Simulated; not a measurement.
Results of a calculation; reference values are marked as such.
Po IV, 81 electrons, occupied as [Xe] 4f14 5d10 6s1 6p1 7p1 (not the ground configuration).

Code: a radial shooting solver on a logarithmic mesh with Libxc functionals. Model: Dirac Kohn-Sham, LDA (Slater exchange, Perdew-Wang correlation), spin-unpolarised, spherical densities, finite nucleus; open shells are shared between the two j in proportion to 2j + 1; Fermi nuclear charge, rms radius 5.5628 fm.

Energy parts (eV):
part                       energy
total                  -604785.88
kinetic                 709425.29
electron-nucleus      -1532523.46
Hartree                 229031.59
exchange-correlation    -10719.30

Orbitals (lengths in bohr, moments of r in powers of bohr; r(max) is where P^2 peaks):
orbital      occ.  eigenvalue (eV)    r(max)   <1/r>  small-component weight
1s1/2           2        -93000.00  0.009488   105.0                1.03e-01
2s1/2           2        -16802.30   0.05552   26.09                2.39e-02
2p1/2           2        -16165.98   0.04041   26.07                2.40e-02
2p3/2           4        -13712.43   0.04837   20.52                2.10e-02
3s1/2           2        -4104.551    0.1563   9.560                8.07e-03
3p1/2           2        -3813.864    0.1453   9.479                8.03e-03
3p3/2           4        -3262.747    0.1613   8.022                7.14e-03
3d3/2           4        -2782.767    0.1249   7.926                7.04e-03
3d5/2           6        -2666.274    0.1293   7.607                6.80e-03
4s1/2           2        -981.4229    0.3503   4.073                2.82e-03
4p1/2           2        -854.0838    0.3472   3.967                2.72e-03
4p3/2           4        -717.0865    0.3795   3.460                2.38e-03
4d3/2           4        -508.9918    0.3697   3.269                2.17e-03
4d5/2           6        -483.4175    0.3794   3.157                2.09e-03
4f5/2           6        -212.4457    0.3320   2.837                1.73e-03
5s1/2           2        -207.3833    0.7533   1.724                7.96e-04
4f7/2           8        -206.4602    0.3364   2.794                1.70e-03
5p1/2           2        -162.2733    0.7855   1.606                7.08e-04
5p3/2           4        -134.7911    0.8612   1.420                5.97e-04
5d3/2           4         -70.7633    0.9792   1.159                4.13e-04
5d5/2           6         -67.2002     1.008   1.118                3.90e-04
6s1/2           1         -49.0456     1.719  0.6905                1.66e-04
6p1/2    0.333333         -37.6065     1.919  0.6053                1.31e-04
6p3/2    0.666667         -33.4825     2.110  0.5469                1.11e-04
7p1/2    0.333333         -16.0526     4.326  0.2880                3.90e-05
7p3/2    0.666667         -14.9584     4.638  0.2708                3.61e-05

The highest occupied level is 7p3/2 at -14.958 eV. The density falls to 0.001 e/bohr^3 at r = 4.97 bohr. Summed over all electrons, <r^2> = 63.22 bohr^2, which gives a Langevin (diamagnetic) susceptibility term of -50.1 x 10^-6 cm^3/mol.

The run behind this took 0.21 s of wall time on one thread (processor not recorded).
